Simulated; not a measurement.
Species: the protactinium ion Pa4+. Configuration: [Rn] 5f0.75 7p0.25 (fractional occupations, a model configuration).

Calculated with a radial shooting solver on a logarithmic mesh with Libxc functionals: Dirac Kohn-Sham, HCTH/407, spin-unpolarised, spherical densities, point nucleus; open shells fill j = l - 1/2 first.

Energy parts (hartree):
total: -27313.5728
kinetic: 33316.9978
electron-nucleus: -70238.2458
Hartree: 10090.0513
exchange-correlation: -482.3761

Orbitals (lengths in bohr, moments of r in powers of bohr; <r^-3> diverges for s and p1/2):
orbital,occ.,eigenvalue (hartree),<1/r>,<r^-3>
1s1/2,2,-4145.628,120.6,-
2s1/2,2,-772.7520,30.40,-
2p1/2,2,-744.9387,30.29,-
2p3/2,4,-611.6584,22.50,33960
3s1/2,2,-195.5588,11.07,-
3p1/2,2,-182.9372,10.96,-
3p3/2,4,-152.2995,8.905,8385
3d3/2,4,-132.2763,8.811,1492
3d5/2,6,-126.0172,8.391,1155
4s1/2,2,-50.61508,4.743,-
4p1/2,2,-44.95035,4.630,-
4p3/2,4,-36.99232,3.920,2200
4d3/2,4,-27.95508,3.741,366.4
4d5/2,6,-26.48490,3.593,276.2
4f5/2,6,-14.59931,3.323,67.66
4f7/2,8,-14.21928,3.267,63.40
5s1/2,2,-12.31811,2.097,-
5p1/2,2,-10.13581,1.985,-
5p3/2,4,-8.27051,1.724,514.2
5d3/2,4,-5.07275,1.504,70.54
5d5/2,6,-4.79445,1.450,52.53
6s1/2,2,-3.05538,0.9069,-
6p1/2,2,-2.39838,0.8158,-
6p3/2,4,-2.05131,0.7175,94.69
5f5/2,0.75,-1.49178,0.9697,6.175
5f7/2,0,-1.45878,0.9509,5.702
7p1/2,0.25,-0.94919,0.3643,-
7p3/2,0,-0.87246,0.3362,22.01

The highest occupied level is 7p1/2 at -25.829 eV. The configuration is held as typed, so some empty levels lie below it. The density falls to 0.001 e/bohr^3 at r = 3.70 bohr.

Timing: the calculation behind this took 0.22 s (wall time) on one thread (processor not recorded).
